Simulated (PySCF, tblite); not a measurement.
Isomers of C4H10OP2. Computed values, GFN2-xTB/tblite, gas phase, harmonic and unscaled. The method is semi-empirical: single wavenumbers can be off by several per cent or more. Modes of hydrogen on phosphorus can be 10 to 20 % off. One conformer each.

Electronic energies: PBE0/pcSseg-1 single points on the GFN2-xTB geometries (PySCF, gas phase).

```tsv
SMILES	electronic energy, lowest = 0 (kJ/mol)
O=[PH]1CCPCC1	0.0
C=CC[P@](C)(=O)P	55.1
O=[P@@H](P)C1CCC1	111.9
C=C[P@](C)(=O)CP	56.3
PP1CCOCC1	73.4
```

Q: How do GFN2-xTB zero-point energies change the relative energies?

A: 
| SMILES | ZPE (kJ/mol) | of it from modes above 1550 cm⁻¹ | electronic (kJ/mol) | with ZPE, lowest = 0 (kJ/mol) | lowest mode (cm⁻¹) | rings |
| --- | --- | --- | --- | --- | --- | --- |
| O=[PH]1CCPCC1 | 348.3 | 167.9 | 0.0 | 0.0 | 113 | 1 |
| C=CC[P@](C)(=O)P | 335.2 | 183.0 | 55.1 | 42.0 | 40 | 0 |
| C=C[P@](C)(=O)CP | 333.7 | 182.0 | 56.3 | 41.6 | 58 | 0 |
| PP1CCOCC1 | 348.4 | 167.5 | 73.4 | 73.5 | 99 | 1 |
| O=[P@@H](P)C1CCC1 | 343.8 | 165.4 | 111.9 | 107.4 | 68 | 1 |

The zero-point energies span 14.7 kJ/mol, from `C=C[P@](C)(=O)CP` to `PP1CCOCC1`. The lowest isomer stays, but the order above it changes.

Q: And how do the electronic energies of GFN2-xTB itself compare?

A: `O=[PH]1CCPCC1` 0.0; `C=CC[P@](C)(=O)P` 83.0; `C=C[P@](C)(=O)CP` 117.1; `PP1CCOCC1` 120.3; `O=[P@@H](P)C1CCC1` 32.1 kJ/mol, lowest = 0. Against the energies above, taken from the same isomer `O=[PH]1CCPCC1`, the largest difference is 79.8 kJ/mol.

Q: What do entropy and thermal enthalpy add at 298.15 K and 1 bar (rigid rotor, harmonic oscillator, one conformer each)?

A: 
```csv
SMILES,point group,symmetry number,S (J/(mol K)),H − H(0) (kJ/mol),ZPE + H − H(0) − TS (kJ/mol)
O=[PH]1CCPCC1,Cs,1,361.6,23.12,263.6
C=CC[P@](C)(=O)P,C1,1,422.2,30.23,239.6
C=C[P@](C)(=O)CP,C1,1,416.6,29.81,239.3
PP1CCOCC1,Cs,1,376.1,24.63,260.9
O=[P@@H](P)C1CCC1,C1,1,383.4,25.30,254.8
```

Wall times with 17 atoms in the input, where recorded: PBE0/pcSseg-1 NMR shielding in PySCF (5 runs), 22 to 81 s each. They ran on one thread of Arm Neoverse V1 or Arm Neoverse V2 (where recorded). Some hosts were shared with other jobs.
